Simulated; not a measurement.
The uranium ion U39+, 53 electrons, occupied as [Kr] 4d10 4f7 (the NIST ground configuration).

Calculated with a radial shooting solver on a logarithmic mesh with Libxc functionals: Dirac Kohn-Sham, BLYP, spin-unpolarised, spherical densities, point nucleus; open shells fill j = l - 1/2 first.

Energy parts (eV):
total: -740785.16
kinetic: 913876.77
electron-nucleus: -1834562.70
Hartree: 191312.09
exchange-correlation: -11411.32

Orbitals (lengths in bohr, moments of r in powers of bohr; r(90%) holds 90 % of the orbital's charge):
orbital,occ.,eigenvalue (eV),<1/r>,r(90%),<r^4>,small-component weight
1s1/2,2,-117354.4,123.1,0.0253,1.953e-07,1.28e-01
2s1/2,2,-23132.76,31.10,0.0894,0.00002650,3.01e-02
2p1/2,2,-22356.61,30.98,0.0774,0.00001517,3.02e-02
2p3/2,4,-18523.67,22.79,0.0910,0.00002867,2.55e-02
3s1/2,2,-6935.007,11.35,0.216,0.0009285,1.04e-02
3p1/2,2,-6585.538,11.23,0.208,0.0007871,1.03e-02
3p3/2,4,-5695.304,9.076,0.233,0.001242,8.98e-03
3d3/2,4,-5147.456,8.971,0.209,0.0007822,8.85e-03
3d5/2,6,-4966.581,8.536,0.215,0.0008907,8.52e-03
4s1/2,2,-2760.241,5.053,0.441,0.01645,4.06e-03
4p1/2,2,-2602.986,4.952,0.442,0.01636,3.97e-03
4p3/2,4,-2347.134,4.220,0.484,0.02369,3.50e-03
4d3/2,4,-2099.660,4.075,0.482,0.02281,3.32e-03
4d5/2,6,-2049.975,3.927,0.493,0.02511,3.20e-03
4f5/2,6,-1736.450,3.722,0.471,0.02023,2.90e-03
4f7/2,1,-1722.152,3.668,0.476,0.02109,2.86e-03

The highest occupied level is 4f7/2 at -1722.2 eV. For comparison, the ionisation energy in NIST's Atomic Spectra Database is 1750 eV (theoretical). In exact Kohn-Sham theory the highest level is minus the ionisation energy; the functional's error, spin-orbit coupling or QED terms that a run lacks, the filling of open shells and the uncertainty of a tabulated value can all part the two. Summed over all electrons, <r^2> = 3.462 bohr^2, which gives a Langevin (diamagnetic) susceptibility term of -2.74 x 10^-6 cm^3/mol.

Beside tabulated values, note that spin-unpolarised runs miss the spin-polarisation part of the exchange energy of open shells.

Run time: the calculation behind this took 0.12 s (wall time) on one thread (processor not recorded).
